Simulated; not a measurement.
Species: At64+. Configuration: [Ar] 3d3.

All-electron calculation, non-relativistic Kohn-Sham, LDA (Slater exchange, Perdew-Wang correlation), spin-unpolarised, spherical densities, point nucleus; relativity is left out, which matters for an element this heavy. Program: a radial shooting solver on a logarithmic mesh with Libxc functionals.

Energy parts (eV):
| part | energy |
|---|---|
| total | -462066.85 |
| kinetic | 462006.95 |
| electron-nucleus | -972922.58 |
| Hartree | 54231.13 |
| exchange-correlation | -5382.34 |

Orbitals (lengths in bohr, moments of r in powers of bohr):
orbital  occ.  eigenvalue (eV)  <1/r>
1s          2        -89830.87  84.41
2s          2        -19062.80  20.09
2p          6        -18594.27  20.10
3s          2        -7544.623  8.331
3p          6        -7349.296  8.292
3d          3        -7023.968  8.199

The highest occupied level is 3d at -7024.0 eV. For comparison, the ionisation energy in NIST's Atomic Spectra Database is 7230 eV (theoretical). In exact Kohn-Sham theory the highest level is minus the ionisation energy, but local and semilocal functionals leave it too shallow, through self-interaction and a potential that decays too fast; potentials with the right tail come closer.

Beside tabulated values, note that spin-unpolarised runs miss the spin-polarisation part of the exchange energy of open shells.

The run behind this took 0.06 s of wall time on one thread (processor not recorded).
